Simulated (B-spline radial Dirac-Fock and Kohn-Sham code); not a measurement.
Method: relaxed Dirac-Fock hole states (ΔSCF) with Breit and QED corrections and a finite nucleus. Computed with a B-spline atomic structure program. Correlation and solid-state effects are left out.

**Question.** Identify the element and charge state from the binding energies below (tabulated ground configuration; the least bound level is included).

```tsv
level	binding energy (eV)
2s	13677.4
3s	3757.2
3p1/2	3497.0
3p3/2	3161.6
4s	1317.3
4p3/2	1119.8
4f	692.1
```

**Answer.** Os²³⁺: Z = 76 with 53 electrons, [Kr] 4d10 4f7.

**Question.** An atom or ion in its tabulated ground configuration has these computed binding energies (the last is its least bound level). Which is it?

```tsv
level	binding energy (eV)
1s	142424.1
2p1/2	27147.0
3p1/2	7293.3
4p3/2	1880.7
4d5/2	1501.2
5d3/2	607.4
6s	453.1
```

**Answer.** Fm²¹⁺: Z = 100 with 79 electrons, [Xe] 4f14 5d10 6s1. The hydrogen-like estimate √(E/Ry) = 102.3 for the K level lies 2.3 above Z (screening lowers it, relativity raises it); the outermost level, at 453.1 eV, fixes the charge.

**Question.** An atom or ion in its tabulated ground configuration has these computed binding energies (the last is its least bound level). Which is it?

```tsv
level	binding energy (eV)
K	16254.6
L1	2368.2
L3	2087.1
M1	502.2
M2	423.1
M3	412.4
N1	156.0
```

**Answer.** Sr⁸⁺: Z = 38 with 30 electrons, [Ar] 3d10 4s2. The hydrogen-like estimate √(E/Ry) = 34.6 for the K level lies 3.4 below Z; the outermost level, at 156.0 eV, fixes the charge.

**Question.** An atom or ion in its tabulated ground configuration has these computed binding energies (the last is its least bound level). Which is it?

```
level  binding energy (eV)
2p1/2              20884.0
2p3/2              17300.3
3p1/2               5569.8
3d5/2               4001.6
   4s               1933.2
5p1/2                734.7
5p3/2                673.8
```

**Answer.** Pa²³⁺: Z = 91 with 68 electrons, [Xe] 4f14.
